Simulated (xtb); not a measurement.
xtb input (GFN1-xTB):

```bash
xtb mol.xyz --gfn 1 --sp --chrg 0 --uhf 0
```
mol.xyz:
```
8

Si    -0.05872725    -0.00724287     0.33203254
O     -0.80451231     1.24763084    -0.42874358
O     -0.60542083    -1.35098264    -0.42794507
O      1.57349692     0.03044867     0.24881180
H     -0.35253913     0.00772890     1.77202935
H     -0.67042272     2.13553562    -0.08857832
H     -1.45365963    -1.29023132    -0.87461771
H      1.99029259    -0.16840815    -0.59427406
```

Output:

```
           -------------------------------------------------
          |                Calculation Setup                |
           -------------------------------------------------

           -------------------------------------------------
          |                 G F N 1 - x T B                 |
           -------------------------------------------------

        Reference                      10.1021/acs.jctc.7b00118
      * Hamiltonian:
        H0-scaling (s, p, d)           1.850000    2.250000    2.000000
        zeta-weighting                 0.000000
      * Dispersion:
        s8                             2.400000
        a1                             0.630000
        a2                             5.000000
        s9                             0.000000
      * Repulsion:
        kExp                           1.500000
        rExp                           1.000000
      * Coulomb:
        alpha                          2.000000
        third order                    atomic
        anisotropic                    false
      * Halogen bond correction:
        rad-scale                      1.300000
        damping                        0.440000

          ...................................................
          :                      SETUP                      :
          :.................................................:
          :  # basis functions                  30          :
          :  # atomic orbitals                  29          :
          :  # shells                           17          :
          :  # electrons                        26          :
          :  # halogen bonds                     0          :
          :  max. iterations                   250          :
          :  Hamiltonian                  GFN1-xTB          :
          :  restarted?                      false          :
          :  GBSA solvation                  false          :
          :  PC potential                    false          :
          :  electronic temp.          300.0000000     K    :
          :  accuracy                    1.0000000          :
          :  -> integral cutoff          0.2500000E+02      :
          :  -> integral neglect         0.1000000E-07      :
          :  -> SCF convergence          0.1000000E-05 Eh   :
          :  -> wf. convergence          0.2000000E-04 e    :
          :  Broyden damping             0.4000000          :
          :  net charge                          0          :
          :  unpaired electrons                  0          :
          ...................................................

 iter      E             dE          RMSdq      gap      omega  full diag
   1    -18.4297817 -0.184298E+02  0.731E+00    9.82       0.0  T
   2    -18.4365598 -0.677807E-02  0.420E+00    9.23       1.0  T
   3    -18.4366020 -0.422362E-04  0.491E-01    8.78       1.0  T
   4    -18.4377192 -0.111716E-02  0.196E-01    8.80       1.0  T
   5    -18.4379721 -0.252947E-03  0.157E-02    8.90       2.3  T
   6    -18.4379729 -0.762696E-06  0.608E-03    8.90       5.8  T
   7    -18.4379729 -0.288362E-07  0.290E-04    8.90     121.8  T
   8    -18.4379729 -0.765816E-09  0.450E-05    8.90     785.5  T
   9    -18.4379729 -0.740741E-11  0.946E-06    8.90    3737.8  T

   *** convergence criteria satisfied after 9 iterations ***

         #    Occupation            Energy/Eh            Energy/eV
      -------------------------------------------------------------
         1        2.0000           -0.7487801             -20.3753
       ...           ...                  ...                  ...
         7        2.0000           -0.5453421             -14.8395
         8        2.0000           -0.5345247             -14.5452
         9        2.0000           -0.5222527             -14.2112
        10        2.0000           -0.5143277             -13.9956
        11        2.0000           -0.5015873             -13.6489
        12        2.0000           -0.4910646             -13.3625
        13        2.0000           -0.4511180             -12.2755 (HOMO)
        14                         -0.1241431              -3.3781 (LUMO)
        15                         -0.1143467              -3.1115
        16                         -0.0993687              -2.7040
        17                         -0.0427101              -1.1622
        18                         -0.0366586              -0.9975
       ...                                ...                  ...
        29                          1.3914216              37.8625
      -------------------------------------------------------------
                  HL-Gap            0.3269749 Eh            8.8974 eV
             Fermi-level           -0.2876305 Eh           -7.8268 eV

 SCC (total)                   0 d,  0 h,  0 min,  0.006 sec
 SCC setup                      ...        0 min,  0.000 sec (  1.526%)
 Dispersion                     ...        0 min,  0.000 sec (  0.525%)
 classical contributions        ...        0 min,  0.000 sec (  0.220%)
 integral evaluation            ...        0 min,  0.001 sec ( 24.327%)
 iterations                     ...        0 min,  0.002 sec ( 27.592%)
 molecular gradient             ...        0 min,  0.003 sec ( 43.039%)
 printout                       ...        0 min,  0.000 sec (  2.611%)

         :::::::::::::::::::::::::::::::::::::::::::::::::::::
         ::                     SUMMARY                     ::
         :::::::::::::::::::::::::::::::::::::::::::::::::::::
         :: total energy             -18.329997721905 Eh    ::
         :: gradient norm              0.036438154828 Eh/a0 ::
         :: HOMO-LUMO gap              8.897439792255 eV    ::
         ::.................................................::
         :: SCC energy               -18.437972902160 Eh    ::
         :: -> electrostatic           0.114887182003 Eh    ::
         :: repulsion energy           0.109846958112 Eh    ::
         :: dispersion energy         -0.001871777857 Eh    ::
         :: halogen bond corr.         0.000000000000 Eh    ::
         :: add. restraining           0.000000000000 Eh    ::
         :: total charge              -0.000000000000 e     ::
         :::::::::::::::::::::::::::::::::::::::::::::::::::::

           -------------------------------------------------
          |                Property Printout                |
           -------------------------------------------------

    * Orbital Energies and Occupations

         #    Occupation            Energy/Eh            Energy/eV
      -------------------------------------------------------------
         1        2.0000           -0.7487801             -20.3753
         2        2.0000           -0.7441526             -20.2494
         3        2.0000           -0.7422235             -20.1969
         4        2.0000           -0.6170906             -16.7919
         5        2.0000           -0.5974331             -16.2570
         6        2.0000           -0.5900787             -16.0569
         7        2.0000           -0.5453421             -14.8395
         8        2.0000           -0.5345247             -14.5452
         9        2.0000           -0.5222527             -14.2112
        10        2.0000           -0.5143277             -13.9956
        11        2.0000           -0.5015873             -13.6489
        12        2.0000           -0.4910646             -13.3625
        13        2.0000           -0.4511180             -12.2755 (HOMO)
        14                         -0.1241431              -3.3781 (LUMO)
        15                         -0.1143467              -3.1115
        16                         -0.0993687              -2.7040
        17                         -0.0427101              -1.1622
Note: The following floating-point exceptions are signalling: IEEE_DENORMAL
normal termination of xtb
        18                         -0.0366586              -0.9975
        19                         -0.0233538              -0.6355
        20                          0.0477265               1.2987
        21                          0.2061184               5.6088
        22                          0.2252818               6.1302
        23                          0.2716103               7.3909
        24                          0.3992102              10.8631
       ...                                ...                  ...
        29                          1.3914216              37.8625
      -------------------------------------------------------------
                  HL-Gap            0.3269749 Eh            8.8974 eV
             Fermi-level           -0.2876305 Eh           -7.8268 eV

  Mulliken/CM5 charges         n(s)   n(p)   n(d)
     1Si    0.55013  0.43724   0.905  1.413  1.132
     2O    -0.53393 -0.70902   1.658  4.876  0.000
     3O    -0.51868 -0.69199   1.654  4.865  0.000
     4O    -0.52352 -0.69711   1.651  4.872  0.000
     5H    -0.04770  0.04506   1.048  0.000  0.000
     6H     0.35192  0.53155   0.648  0.000  0.000
     7H     0.36011  0.54188   0.640  0.000  0.000
     8H     0.36166  0.54238   0.638  0.000  0.000

Wiberg/Mayer (AO) data.
largest (>0.10) Wiberg bond orders for each atom

 ---------------------------------------------------------------------------
     #   Z sym  total        # sym  WBO       # sym  WBO       # sym  WBO
 ---------------------------------------------------------------------------
     1  14 Si   4.957 --     3 O    1.327     4 O    1.311     2 O    1.290
                             5 H    0.948
     2   8 O    2.196 --     1 Si   1.290     6 H    0.846
     3   8 O    2.218 --     1 Si   1.327     7 H    0.839
     4   8 O    2.206 --     1 Si   1.311     8 H    0.833
     5   1 H    0.994 --     1 Si   0.948
     6   1 H    0.884 --     2 O    0.846
     7   1 H    0.878 --     3 O    0.839
     8   1 H    0.876 --     4 O    0.833
 ---------------------------------------------------------------------------

Topologies differ in total number of bonds
Writing topology from bond orders to xtbtopo.mol

 dipole moment from electron density (au)
     X       Y       Z
  -0.3254   0.7111  -0.6425  total (Debye):    2.572

           -------------------------------------------------
          | TOTAL ENERGY              -18.329997721905 Eh   |
          | GRADIENT NORM               0.036438154828 Eh/α |
          | HOMO-LUMO GAP               8.897439792255 eV   |
           -------------------------------------------------

------------------------------------------------------------------------
------------------------------------------------------------------------
 total:
 SCF:
```
